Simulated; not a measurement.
Excited configurations of At I: one electron is placed in a higher orbital outside [Hg] 6p4. The ground configuration is [Hg] 6p5. All-electron calculation, Dirac Kohn-Sham, PBE, spin-unpolarised, spherical densities, finite nucleus; open shells are shared between the two j in proportion to 2j + 1; Fermi nuclear charge, rms radius 5.5391 fm. Program: a radial shooting solver on a logarithmic mesh with Libxc functionals. Excitation = E - E(ground); binding = E(ion) - E, where the ion is the core of charge +1; n* = 1/sqrt(2 binding) in atomic units, and the quantum defect is n - n*. Eigenvalue and <r> are those of j = l + 1/2.

5f: excitation (eV) 9.783; binding (eV) 0.917; n* 3.852; quantum defect 1.148; eigenvalue (eV) -0.431; <r> (bohr) 17.09
6d: excitation (eV) 8.701; binding (eV) 1.999; n* 2.609; quantum defect 3.391; eigenvalue (eV) -0.622; <r> (bohr) 7.781
6f: excitation (eV) 10.061; binding (eV) 0.639; n* 4.614; quantum defect 1.386; eigenvalue (eV) -0.366; <r> (bohr) 28.74
7s: excitation (eV) 6.976; binding (eV) 3.724; n* 1.911; quantum defect 5.089; eigenvalue (eV) -2.033; <r> (bohr) 5.934
7p: excitation (eV) 8.379; binding (eV) 2.322; n* 2.421; quantum defect 4.579; eigenvalue (eV) -1.174; <r> (bohr) 8.699
7d: excitation (eV) 9.483; binding (eV) 1.217; n* 3.343; quantum defect 3.657; eigenvalue (eV) -0.649; <r> (bohr) 15.22
7f: excitation (eV) 10.236; binding (eV) 0.465; n* 5.412; quantum defect 1.588; eigenvalue (eV) -0.288; <r> (bohr) 42.93

The Delta-SCF ionisation energy is 10.700 eV (NIST Atomic Spectra Database: 9.318 eV, measured). Self-interaction in the functional shifts the binding energies and quantum defects, so they are the method's values and not measured ones. Spin polarisation and multiplet splitting are left out, so open shells lie too high by an amount that depends on their filling. Sharing an open shell by 2j + 1 raises it above the true ground level by a part of the spin-orbit splitting, which enters the differences from NIST.

Beside tabulated values, note that spin-unpolarised runs miss the spin-polarisation part of the exchange energy of open shells.

Cost: 9 timed runs behind this took 0.12 to 0.27 s of wall time each (median 0.15 s), on one thread (processor not recorded).
